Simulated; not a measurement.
A set of 12 reactions (ligand exchange), with CCSD(T)/CBS values in kJ/mol:

```tsv
reaction	ΔE
`OB(O)Cl` + `CC[TeH]` → `CC[Te]B(O)O` + HCl	40.0
`F[B]([ZnH])CCl` + HCl → `FB(Cl)CCl` + `[ZnH2]`	-109.9
`F[Si](F)(S)Cl` + `S[SiH2]Cl` → `F[Si](F)(Cl)S[SiH2]Cl` + H₂S	-4.1
`N#[C][Ga]([Cl])[Cl]` + HCl → `[Cl][Ga]([Cl])[Cl]` + `C#N`	-77.3
`C#C[SiH2][CH](F)[AlH2]` + NH₃ → `C#C[SiH2]N` + `F[CH2][AlH2]`	-33.8
`C[S][Ge][Cl]` + CH₃SH → `C[S][Ge][S]C` + HCl	16.0
`C[Se]B(C)F` + `CC(=O)O` → `CB(F)OC(C)=O` + `C[SeH]`	-39.5
`C[NH][GeH2][SiH3]` + `NCF` → `FCN[SiH3]` + `C[NH][GeH3]`	-25.1
`[F][In]([F])[Cl]` + `OCC(F)(F)F` → `[F][In]([F])[O]CC(F)(F)F` + HCl	69.9
`[BH2][GeH2][CH3]` + `N=CO` → `[CH3][GeH2]/[N]=C\O` + BH₃	-8.0
`CN[SiH](F)OC` + HBr → `CN[SiH](F)Br` + CH₃OH	13.0
`[SiH3]C1NCS1` + `[OH][Ga]([OH])[OH]` → `[OH][Ga]([OH])[O][SiH3]` + `C1NCS1`	-108.7
```

Program: an electronic-structure code. Geometries: PBE0-D4/def2-TZVP. ΔE: electronic, gas phase. CCSD(T)/CBS adds triple-zeta CCSD(T) − MP2 to the extrapolated MP2 energy (def2 sets, frozen cores). This one scheme is used for every species. DFT in def2-TZVPP. B3LYP here is the variant with VWN-RPA as its local correlation; programs differ in this. def2 core potentials past Kr. For Br, Ga, Ge, In, Se, Te outer-core shells are correlated without core-valence functions, which leaves a few kJ/mol of doubt a bond. Scalar relativity is left out up to krypton. One conformer a species, not always the lowest. Close contacts that the SMILES don't draw, and that count in the energies: F···In 2.52 Å in `[F][In]([F])[O]CC(F)(F)F`.

Give the mean, mean absolute and largest difference (level minus CCSD(T)/CBS, kJ/mol) for: PBE-D4, r2SCAN-D4, PBE0-D4, B3LYP-D4, ωB97X-V, PBE, r2SCAN, B3LYP, CCSD/def2-TZVPP, CCSD(T)/def2-TZVPP, MP2/def2-QZVPP, SCS-MP2/def2-QZVPP, HF/CBS(def2), MP2/CBS(def2). (Best estimate.)

Computed: 
| level | mean | mean absolute | largest |
| --- | --- | --- | --- |
| PBE-D4 | 5.9 | 7.2 | 17.2 |
| r2SCAN-D4 | 1.8 | 4.2 | -9.2 |
| PBE0-D4 | 4.0 | 6.1 | 15.2 |
| B3LYP-D4 | 0.5 | 4.6 | 9.5 |
| ωB97X-V | 1.0 | 3.6 | 8.9 |
| PBE | 6.9 | 8.5 | 16.3 |
| r2SCAN | 2.1 | 4.7 | -9.1 |
| B3LYP | 2.0 | 8.9 | -18.7 |
| CCSD/def2-TZVPP | 0.1 | 5.1 | -8.0 |
| CCSD(T)/def2-TZVPP | 0.4 | 2.6 | 6.9 |
| MP2/def2-QZVPP | -2.4 | 3.6 | -9.8 |
| SCS-MP2/def2-QZVPP | -2.7 | 4.7 | -10.0 |
| HF/CBS(def2) | -4.9 | 21.5 | -40.4 |
| MP2/CBS(def2) | -2.4 | 3.9 | -8.4 |

The largest T1 diagnostic in the set is 0.016, for `[ZnH2]` (customary mark 0.02).

CCSD(T)/CBS is a level of theory with its own doubt, and the functionals carry their triple-zeta basis error, so these figures describe this set and don't rank the functionals.

Wall-clock times of runs on species here (2 to 14 atoms): PBE-D4/def2-TZVPP single point (44 runs), 0.2 to 8.5 s each on 2 to 4 threads, plus one NVIDIA H100 GPU for 6 of the runs; B3LYP-D4/def2-TZVPP single point (44 runs), 0.25 to 11 s each on 2 to 4 threads, plus one NVIDIA H100 GPU for 6 of the runs; MP2/def2-QZVPP single point (32 runs), 3.6 to 51 s each on 2 to 4 threads, plus one NVIDIA H100 GPU for 7 of the runs; PBE0-D4/def2-TZVP vibrational analysis (34 runs), 1.5 s to 5.4 min each on 2 to 4 threads, plus one NVIDIA H100 GPU for 2 of the runs. They ran on various AMD EPYC, Arm Neoverse and Intel Xeon processors (where recorded). Some hosts and some GPUs were shared, and the program was a development build.
